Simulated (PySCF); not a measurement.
SnAt, CCSD(T): how much the basis matters

PySCF, UHF reference; doublet, unpaired electrons π ↑; De to Sn + At without counterpoise correction. Frozen cores follow the default of each basis and core potential.

```csv
basis,relativity,functions,Re (Å),ωe (cm⁻¹),De (eV),frozen orbitals
cc-pVDZ-PP,scalar-relativistic core potentials,46,2.852,166,2.39,8
def2-SVP,scalar-relativistic core potentials,52,2.852,167,2.41,8
def2-SVPD,scalar-relativistic core potentials,67,2.861,163,2.47,8
```

**Question.** How does each smaller set differ from the one with most functions, def2-SVPD?

**Answer.** cc-pVDZ-PP: -0.9 pm, +1.8 % in ωe, -0.08 eV in De; def2-SVP: -0.9 pm, +2.5 % in ωe, -0.06 eV in De. All at CCSD(T); the set with most functions is neither the basis-set limit nor always the best.

Correlated steps freeze 8 core orbitals. Correlated levels converge slowly with the basis: in double zeta they bind strong bonds too weakly, by up to about 1 eV, and carry superposition errors of some tenths. Spin–orbit coupling is left out, which matters for elements this heavy, above all for dissociation energies. The state was picked by a PBE0 search and need not be the measured ground state.
